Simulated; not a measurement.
Start from `C[Si](C)(N)S` and change one atom or group to get `C[Si](N)(S)Cl`.

PBE0-D4/def2-TZVP geometries, multiplicity 1. Each molecule was computed in one conformer, which needn't be the lowest.

```csv
property,`C[Si](C)(N)S`
HOMO–LUMO gap (PBE0/def2-TZVPP) / eV,7.38
size of the dipole moment (B3LYP/def2-TZVPP) / D,1.24
size of the dipole moment (ωB97M-V/def2-TZVPP) / D,1.23
LUMO energy (ωB97M-V/def2-TZVPP) / eV,1.94
LUMO energy (B3LYP/def2-TZVPP) / eV,0.13
LUMO energy (PBE/def2-TZVPP) / eV,-0.40
```

Task: What does the change do to each property? (An estimate is asked.)

Result: the program gave:
```
                                          property  `C[Si](N)(S)Cl`  shift
              HOMO–LUMO gap (PBE0/def2-TZVPP) / eV             8.05   0.67
  size of the dipole moment (B3LYP/def2-TZVPP) / D             2.84   1.60
size of the dipole moment (ωB97M-V/def2-TZVPP) / D             2.84   1.61
             LUMO energy (ωB97M-V/def2-TZVPP) / eV             2.02   0.08
               LUMO energy (B3LYP/def2-TZVPP) / eV             0.21   0.08
                 LUMO energy (PBE/def2-TZVPP) / eV            -0.36   0.04
```

With PBE0 the HOMO falls by 0.58 eV and the LUMO rises by 0.09 eV, so the gap widens by about 0.67 eV. PBE moves the HOMO by -0.56 eV and ωB97M-V by -0.58 eV. Dipoles are sizes alone; their direction can turn.

B3LYP here is the variant with VWN-RPA as its local correlation; programs differ in this.

Positive LUMOs are unbound, so they and the gaps depend on the basis.

Wall-clock times of runs on species here (11 to 14 atoms): PBE0-D4/def2-TZVPP single point (2 runs), 4.1 to 4.9 s each; wB97M-V/def2-TZVPP single point (2 runs), 15 to 17 s each; PBE0-D4/def2-TZVP relaxation (2 runs), 43 s to 2.1 min each. They ran on 4 threads of Arm Neoverse V1. The hosts were shared with other jobs. The program was a development build.
